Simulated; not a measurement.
The numbers below are computed, except where a source is named.
Species: Pa4+. Configuration: [Rn] 5f1 (the NIST ground configuration). Code: a radial shooting solver on a logarithmic mesh with Libxc functionals. Model: scalar-relativistic Kohn-Sham, SCAN, spin-unpolarised, spherical densities, finite nucleus; meta-GGA in the generalised Kohn-Sham scheme; Fermi nuclear charge, rms radius 5.6995 fm.

Unscreened Slater integrals over Kohn-Sham orbitals (hartree).

F0(5f,5f): 0.65770
F2(5f,5f): 0.32943
F4(5f,5f): 0.21474
F6(5f,5f): 0.15736
F0(5f,6p): 0.55947
F2(5f,6p): 0.26325
G2(5f,6p): 0.18679
G4(5f,6p): 0.13737
F0(5f,6s): 0.62366
G3(5f,6s): 0.21096
F0(5f,5d): 0.77615
F2(5f,5d): 0.36110
F4(5f,5d): 0.22974
G1(5f,5d): 0.42052
G3(5f,5d): 0.25886
G5(5f,5d): 0.18431
F0(6p,6p): 0.50966
F2(6p,6p): 0.28133
F0(6p,6s): 0.54861
G1(6p,6s): 0.35008
F0(6p,5d): 0.61632
F2(6p,5d): 0.21235
G1(6p,5d): 0.064995
G3(6p,5d): 0.062014
F0(6s,6s): 0.60375
F0(6s,5d): 0.70875
G2(6s,5d): 0.12457
F0(5d,5d): 0.99572
F2(5d,5d): 0.52820
F4(5d,5d): 0.35953

Derived for the open shells (J is the average intra-shell exchange parameter used in DFT+U). 5f: F4/F2 = 0.652, F6/F2 = 0.478, J = (286 F2 + 195 F4 + 250 F6)/6435 = 0.02726 hartree.

Timing: the run behind this needed 0.28 s on one thread (processor not recorded).
